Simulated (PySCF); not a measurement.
Species: PhCHF2, C₇H₆F₂.
Bonds: F1–C2, C2–F3, C2–C4, C4–C5 (aromatic), C5–C6 (aromatic), C6–C7 (aromatic), C7–C8 (aromatic), C8–C9 (aromatic), C4–C9 (aromatic). Hydrogens: H10 on C2; H11 on C5; H12 on C6; H13 on C7; H14 on C8; H15 on C9.

The same species was optimised twice, with GFN2-xTB and with PBE0-D3(BJ)/def2-SVP (PySCF), and the same property calculations (PySCF, gas phase) were run on both structures.

```csv
coordinate,GFN2-xTB,PBE0-D3(BJ)/def2-SVP,change
C6–C7 (Å),1.385,1.396,+0.011
C8–C9 (Å),1.384,1.394,+0.010
C4–C5 (Å),1.389,1.398,+0.009
C7–C8 (Å),1.385,1.393,+0.008
C5–C6 (Å),1.383,1.391,+0.008
C2–F3 (Å),1.360,1.353,-0.007
C4–C9 (Å),1.388,1.394,+0.006
F1–C2 (Å),1.361,1.355,-0.006
C2–C4 (Å),1.503,1.500,-0.003
F1–C2–F3 (°),105.5,106.8,+1.3
F3–C2–C4 (°),111.4,110.7,-0.7
F1–C2–C4 (°),111.1,110.6,-0.5
C2–C4–C5 (°),119.3,119.7,+0.4
C4–C9–C8 (°),119.8,120.2,+0.4
C7–C8–C9 (°),120.1,119.9,-0.2
C2–C4–C9 (°),120.6,120.3,-0.3
C5–C4–C9 (°),120.1,119.9,-0.2
F1–C2–C4–C5 (°),-61,-74,-13
```

Rotational constants: A = 3676, B = 1079, C = 977.6 MHz (GFN2-xTB) against A = 3637, B = 1088, C = 968.3 MHz (PBE0-D3(BJ)/def2-SVP).

On the GFN2-xTB structure: HOMO (eV) -7.73 [PBE0/pcSseg-1]; LUMO (eV) -0.82 [PBE0/pcSseg-1]; dipole (D) 2.45 [PBE0/pcSseg-1]; GIAO shielding of F1/F3 (mean) (ppm) 287.1 [PBE0/pcSseg-1]; GIAO shielding of C2 (ppm) 64.1 [PBE0/pcSseg-1]; GIAO shielding of C4 (ppm) 44.5 [PBE0/pcSseg-1]; GIAO shielding of C5/C9 (mean) (ppm) 53.9 [PBE0/pcSseg-1]; GIAO shielding of C6/C8 (mean) (ppm) 52.7 [PBE0/pcSseg-1]; GIAO shielding of C7 (ppm) 50.4 [PBE0/pcSseg-1].

Question: What do these properties become on the PBE0-D3(BJ)/def2-SVP structure?

Answer: 
```tsv
property	level	on GFN2-xTB	on PBE0-D3(BJ)/def2-SVP	change
HOMO (eV)	PBE0/pcSseg-1	-7.73	-7.68	+0.05
LUMO (eV)	PBE0/pcSseg-1	-0.82	-0.82	0.00
dipole (D)	PBE0/pcSseg-1	2.45	2.34	-0.11
energy, GFN2-xTB geometry as zero (kcal/mol)	PBE0/pcSseg-1	0.0	-0.1	-0.1
GIAO shielding of F1/F3 (mean) (ppm)	PBE0/pcSseg-1	287.1	292.8	+5.7
GIAO shielding of C2 (ppm)	PBE0/pcSseg-1	64.1	65.7	+1.6
GIAO shielding of C4 (ppm)	PBE0/pcSseg-1	44.5	43.0	-1.5
GIAO shielding of C5/C9 (mean) (ppm)	PBE0/pcSseg-1	53.9	52.0	-1.9
GIAO shielding of C6/C8 (mean) (ppm)	PBE0/pcSseg-1	52.7	50.2	-2.5
GIAO shielding of C7 (ppm)	PBE0/pcSseg-1	50.4	47.9	-2.5
```

The heavy atoms differ by 0.100 Å rms after alignment. Among bonds between heavy atoms C6–C7 and C8–C9 change most and about equally (+0.010 to +0.011 Å). Changes are differences of the printed values. Neither structure is proved a minimum here.

Shape of the structure used: `[F:1][CH:2]([F:3])[c:4]1[cH:5][cH:6][cH:7][cH:8][cH:9]1`: F1–C2–C4–C5 -74°.

Wall times with 15 atoms in the input: PBE0/pcSseg-1 NMR shielding (2 runs), 23 to 25 s each; PBE0-D3(BJ)/def2-SVP geometry optimisation, 74 s. They ran on one thread (processor not recorded). This isn't a like-for-like benchmark.
